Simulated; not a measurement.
All-electron atom: Cn in [Rn] 5f14 6d10 7s2 (a chosen configuration; the ground configuration is not known). All-electron calculation, non-relativistic Kohn-Sham, PBE, spin-polarised, spherical densities, point nucleus; relativity is left out, which matters for an element this heavy. Program: a radial shooting solver on a logarithmic mesh with Libxc functionals.

Local quantities along the radius. ELF = 1/(1 + alpha^2) is the electron localisation function; alpha = (tau - tau_W)/tau_unif compares the Pauli kinetic energy density with that of the uniform gas (summed over spins).

```
   r/bohr * ELF (the largest magnitude, 0.999, reaches the edge; | marks zero)
 0.001028 |                                                      *
 0.001216 |                                                      *
 0.001438 |                                                      *
 0.001702 |                                                      *
 0.002013 |                                                      *
 0.002381 |                                                      *
 0.002817 |                                                      *
 0.003332 |                                                      *
 0.003941 |                                                      *
 0.004625 |                                                      *
 0.005471 |                                                     *
 0.006472 |                                                     *
 0.007656 |                                                    *
 0.009057 |                                                 *
  0.01071 |                                            *
  0.01267 |                                   *
  0.01499 |                         *
  0.01774 |                   *
  0.02081 |                  *
  0.02462 |                       *
  0.02912 |                               *
  0.03445 |                                    *
  0.04075 |                                     *
  0.04821 |                                 *
  0.05703 |                         *
  0.06746 |                     *
   0.0798 |                         *
  0.09365 |                                *
   0.1108 |                                   *
    0.131 |                             *
    0.155 |                    *
   0.1834 |                      *
   0.2169 |                                 *
   0.2566 |                                      *
   0.3035 |                               *
   0.3591 |              *
   0.4214 |                 *
   0.4985 |                                  *
   0.5897 |                                      *
   0.6975 |                              *
   0.8251 |                   *
   0.9761 |                   *
    1.155 |                              *
    1.366 |                                    *
    1.616 |                                 *
    1.896 |                         *
    2.243 |                 *
    2.653 |              *
    3.139 |              *
    3.713 |                   *
    4.392 |                          *
    5.195 |                                  *
    6.146 |                                        *
     7.27 |                                            *
    8.532 |                                             *
    10.09 |                                             *
    11.94 |                                           *
```

On this mesh the ELF has minima near r = 0.021, 0.067, 0.16, 0.36, 0.83, 2.7 bohr, which separate the shells, and maxima near 0.041 (0.69), 0.11 (0.65), 0.26 (0.71), 0.59 (0.71), 1.4 (0.68).

Timing: the run behind this took 0.33 s on one thread (processor not recorded).
